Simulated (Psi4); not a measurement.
HKO (SMILES [OH][K]), singlet, at a GFN2-xTB geometry (such geometries of metal compounds can be far from the true shape).

Psi4 was given this input:
```
memory 2 GB

molecule mol {
0 1
K    -0.515992   -0.253325   -0.435053
O     1.047786    0.444316    0.880931
H     1.421565    1.258641    1.218564
}

set {
  basis pcseg-1
  reference uks
}

energy('blyp')
print_variables()
```

**Question.** Give the total energy at the level BLYP/pcseg-1 (Psi4).

**Answer.** -675.6767 Eh

**Question.** What is the computed number of basis functions (BLYP/pcseg-1)?

**Answer.** 43

**Question.** What is the computed nuclear repulsion energy (BLYP/pcseg-1)?

**Answer.** 45.0606 Eh
